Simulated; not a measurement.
Charge is removed step by step from the 3s1/2 level of the bohrium ion Bh2+, starting from [Rn] 5f14 6d4 7s1. Method: Dirac Kohn-Sham, PBEsol, spin-unpolarised, spherical densities, finite nucleus; open shells fill j = l - 1/2 first; Fermi nuclear charge, rms radius 5.97 fm (estimated from 0.836 A^(1/3) + 0.57 fm); computed with a radial shooting solver on a logarithmic mesh with Libxc functionals. At the starting occupation the eigenvalue is -8901.6 eV. Estimate the energy to remove one whole electron from this level, the eigenvalue at the end, and how far E(n) bends from a straight line.

Answer. Delta-SCF 8960.6 eV; final eigenvalue -9020.0 eV; the deviation from the straight line is -14.803 eV at 0.5 electron removed, the largest on the grid computed. Slater's transition state (half an electron removed) gives 8960.5 eV. Integrating minus the eigenvalue over the occupation (Janak's theorem) gives 8960.6 eV. The mean slope of the eigenvalue, de/dn, is 118 eV per electron.

Time and hardware: 9 timed runs behind this took 0.18 to 0.2 s of wall time each (median 0.19 s), on one thread (processor not recorded).
